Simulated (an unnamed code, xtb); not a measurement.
Pulling on the C3–H5 bond in C2H6Mg (SMILES C[CH2][MgH]) (multiplicity 1 held, fragments rigid). Energies count from the point at 1.097 Å.
Geometry at that point (charge 0, multiplicity 1):
```xyz
9

Mg    -0.144     0.331     1.394
H     -0.337     1.190     2.856
C      0.093    -0.719    -0.414
C      0.132     0.136    -1.693
H     -0.716    -1.455    -0.491
H      1.011    -1.315    -0.346
H      0.955     0.855    -1.678
H     -0.788     0.714    -1.825
H      0.257    -0.467    -2.599
```

Restricted levels (R-, RO-) in cc, def2 and unpolarised 6-31G sets keep to the state of the molecule at rest. Active spaces are followed from a long bond inwards. Curves can end on different states.

Frozen-core correlation.

The values were computed with the unnamed code with Gaussian orbitals; xtb for the GFN methods. Values without a source in brackets are computed. The GFN methods have no spin term and hold the electronic entropy of 300 K.

Problem. One of these levels gives 456.6 kJ/mol for the energy at R = 3.509 Å. Which?
A) GFN2-xTB
B) CASSCF(2,2)/def2-SVP
C) R-CCSD(T)/def2-SVP

Solution. A, GFN2-xTB. The others give 339.3 (R-CCSD(T)/def2-SVP), 390.9 (CASSCF(2,2)/def2-SVP). With the bond stretched this far, CCSD(T) on a closed-shell reference breaks down (T1 = 0.11) and its perturbative triples overshoot, so its low value is a failure of the method and not the bond's true energy.

Doubts at one or more of the structures used: other coupled-cluster roots lie near (R-CCSD(T)/def2-SVP); T1 above 0.05 (R-CCSD(T)/def2-SVP); a restricted determinant that unrestricted orbitals would lower (R-CCSD(T)/def2-SVP).
